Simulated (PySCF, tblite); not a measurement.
Isomers of C5H6F4Si. Computed with GFN2-xTB (tblite): harmonic, unscaled wavenumbers at the GFN2-xTB geometry, gas phase. This tight-binding method is rough: wavenumbers can miss measured ones by several per cent, in bad cases by 10 to 20. Modes of hydrogen on silicon can be 10 to 20 % off. One conformer each.

Electronic energies: PBE0/pcSseg-1 single points on the GFN2-xTB geometries (PySCF, gas phase).

| SMILES | electronic energy, lowest = 0 (kcal/mol) |
| --- | --- |
| C=C[Si@@H]1C[C@]1(F)C(F)(F)F | 24.4 |
| F[C@@H]1C=CC[Si@@H]1C(F)(F)F | 0.0 |
| F[C@@H](C#C[SiH3])CC(F)(F)F | 24.7 |

**Question.** How do GFN2-xTB zero-point energies change the relative energies?

**Answer.** 
```tsv
SMILES	ZPE (kcal/mol)	of it from modes above 1550 cm⁻¹	electronic (kcal/mol)	with ZPE, lowest = 0 (kcal/mol)	lowest mode (cm⁻¹)	rings
F[C@@H]1C=CC[Si@@H]1C(F)(F)F	62.5	27.2	0.0	0.0	23	1
C=C[Si@@H]1C[C@]1(F)C(F)(F)F	61.5	27.8	24.4	23.4	33	1
F[C@@H](C#C[SiH3])CC(F)(F)F	58.6	25.8	24.7	20.7	4i	0
```

The zero-point energies span 3.9 kcal/mol, from `F[C@@H](C#C[SiH3])CC(F)(F)F` to `F[C@@H]1C=CC[Si@@H]1C(F)(F)F`. Slightly imaginary modes are left out of the zero-point energy: `F[C@@H](C#C[SiH3])CC(F)(F)F` 4.0i cm⁻¹. The lowest isomer stays, but the order above it changes.

**Question.** And how do the electronic energies of GFN2-xTB itself compare?

**Answer.** `F[C@@H]1C=CC[Si@@H]1C(F)(F)F` 0.0; `C=C[Si@@H]1C[C@]1(F)C(F)(F)F` 28.2; `F[C@@H](C#C[SiH3])CC(F)(F)F` 6.7 kcal/mol, lowest = 0. Against the energies above, taken from the same isomer `F[C@@H]1C=CC[Si@@H]1C(F)(F)F`, the largest difference is 18.0 kcal/mol.

Wall time of the runs with 16 atoms in the input: PBE0/pcSseg-1 NMR shielding in PySCF (3 runs), 67 to 83 s each. They ran on one thread of Arm Neoverse N1. The hosts were shared with other jobs.
